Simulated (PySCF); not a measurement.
**Property card for Al(NH2tBu)F3 (`CC(C)(C)[NH2]->[Al]([F])([F])[F]`)**

Species: Al(NH2tBu)F3, C4H11AlF3N.
Cartesian coordinates in Å at the PBE0-D3(BJ)/def2-SVP level; atoms count from 1:
```xyz
20
C4H11AlF3N angstrom
Al     0.9512    0.0791   -2.3072
N      1.0326   -0.0408   -0.3147
C     -0.2031   -0.0199    0.5344
C      0.2155   -0.0538    2.0014
C     -0.9648    1.2631    0.2214
C     -1.0302   -1.2504    0.1795
H      1.5675   -0.8900   -0.1090
H      1.6482    0.7268   -0.0287
H      0.7906   -0.9647    2.2336
H     -0.6704   -0.0443    2.6526
H      0.8317    0.8213    2.2639
H     -0.3564    2.1526    0.4490
H     -1.2425    1.3187   -0.8399
H     -1.8773    1.3113    0.8321
H     -1.2806   -1.2646   -0.8900
H     -0.4793   -2.1771    0.4081
H     -1.9582   -1.2583    0.7681
F      2.5848   -0.1224   -2.5978
F      0.3429    1.6125   -2.5810
F     -0.0395   -1.1851   -2.7762
```

PBE0-D3(BJ)/def2-SVP geometry optimisation, gas phase (PySCF):

```
Rotational constants A, B, C : 1.959, 0.833, 0.822 GHz
```

**B3LYP/def2-SVPD ground state and vertical TDDFT (core frozen in the response) (PySCF)**

```
Dipole moment                                                     : 6.85 D
HOMO energy                                                       : -9.58 eV
LUMO energy                                                       : -0.75 eV
HOMO–LUMO gap                                                     : 8.83 eV
Lowest singlet excitation                                         : 7.94 eV (156 nm, f = 0.057)
Strongest line among the 15 lowest singlet transitions            : S13 at 9.54 eV (130 nm, f = 0.058)
Lowest triplet excitation (Tamm–Dancoff)                          : 7.78 eV
Static isotropic polarisability                                   : 78.5 au
Electronic spatial extent ⟨r²⟩ about the centre of nuclear charge : 1587 bohr²
```

B3LYP/pcSseg-1 (pcSseg-2 on Al) ground state and GIAO shieldings, non-relativistic (PySCF):

```
13C chemical shifts (computed TMS as zero) by class         : 52.9 (C3), 32.0 (C4/C5/C6) ppm
1H chemical shifts (computed TMS as zero) by class          : 1.84 (H7/H8), 1.44 (H9/H10/H11/H12/H13/H14/H15/H16/H17) ppm
Isotropic shieldings of nuclei other than C and H, by class : 176 (N2), 361 (F18/F19/F20), 503 (Al1) ppm
```

**delta-SCF UKS SCAN, pcX-2 on the ionised atom, pcseg-1 elsewhere, spin-free X2C (PySCF)**

```
Core binding energies : C1s 291.5 (C4/C5/C6), C1s 292.8 (C3), N1s 407.4 (N2), F1s 691.1 (F18/F19/F20), Al1s 1567.7 (Al1) eV
```

Monoisotopic mass (most abundant isotopes): 157.0659 u.

The vertical singlet–triplet gap S1 − T1 is 0.16 eV (TDDFT singlet less Tamm–Dancoff triplet; S1: HOMO→LUMO, weight 0.98; T1: HOMO→LUMO, weight 0.96). The largest Löwdin shares of the HOMO are 0.16 on N2, 0.15 on C4, 0.14 on C3 and 0.10 on F20. The polarisability is 11.63 Å³ as a volume (1 au = 0.148185 Å³), or 0.96 au for each of the 82 electrons. No computed singlet falls in the visible range (750 to 380 nm, 1.65 to 3.26 eV); S1 lies 4.68 eV above its blue end.

Geometry: PBE0-D3(BJ)/def2-SVP; no solvent or vibrations. NMR classes are plain means over equivalent atoms (diastereotopic ones count apart unless rotation or inversion swaps them), as if these changed places fast; in this geometry the members of some classes differ.

For the NMR shielding job (B3LYP/pcSseg-1 (pcSseg-2 on Al)), on AMD EPYC 7B13, 2 threads (shared host), this took 22 s wall, 55 s CPU and 2.0 GiB of memory at its peak.
